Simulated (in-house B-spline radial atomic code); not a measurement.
**Ionising Fm VII (Fm6+) with different functionals**

Computed with a radial B-spline atomic code at the basis-set limit: scalar-relativistic (spin-free X2C) Hamiltonian, Fermi nucleus of rms radius 5.88517 fm, spin-polarised at highest spin, spherical fractional occupations for the functionals, the average over the highest-spin determinants for Hartree-Fock. The ionisation energy is the difference of two self-consistent energies, [Rn] 5f8 → [Rn] 5f7, without Breit or QED terms; ε is the level of the shell that loses the electron (its least bound occupied spin orbital). There is no spin-orbit coupling in this Hamiltonian.

Hybrids are left out here: with spherical fractional occupations of an open shell their exact exchange keeps a self-interaction that integer-occupation calculations don't have.

| method | rung | ΔSCF (eV) | -ε(5f) (eV) |
| --- | --- | --- | --- |
| Hartree-Fock | Hartree-Fock | 91.70 | 94.22 |
| LDA VWN5 | LDA | 95.99 | 86.31 |
| LDA PW92 | LDA | 95.98 | 86.30 |
| LDA exchange-only | LDA | ? | ? |
| PBE | GGA | 95.51 | 85.86 |
| PBEsol | GGA | 95.62 | 85.95 |
| BLYP | GGA | 95.27 | 85.61 |
| RPBE | GGA | 95.44 | 85.79 |
| PW91 | GGA | 95.62 | 85.96 |
| BP86 | GGA | ? | ? |
| AM05 | GGA | 95.72 | 86.04 |
| OLYP | GGA | 96.02 | 86.34 |
| TPSS | meta-GGA | 95.14 | 85.53 |
| SCAN | meta-GGA | 94.91 | 85.36 |
| r2SCAN | meta-GGA | 94.51 | 84.98 |
| M06-L | meta-GGA | 94.49 | 84.94 |
| revTPSS | meta-GGA | 95.21 | 85.59 |

**Question.** What does LDA exchange-only give?

**Answer.** ΔSCF 93.67 eV, and -ε(5f) = 84.05 eV.

**Question.** What does BP86 give?

**Answer.** ΔSCF 95.68 eV, and -ε(5f) = 86.01 eV.

**Question.** How do they compare with the NIST value?

**Answer.** NIST lists 93 eV ± 2 (tabulated theory, ground level to ground level). Errors run from -1.30 to +3.02 eV; all lie within about twice that uncertainty, so the table can't rank the methods. Hartree-Fock also lacks correlation.

Run times: 17 timed runs behind this took 0.35 to 3.9 s of wall time each (median 0.38 s), on one thread (processor not recorded).
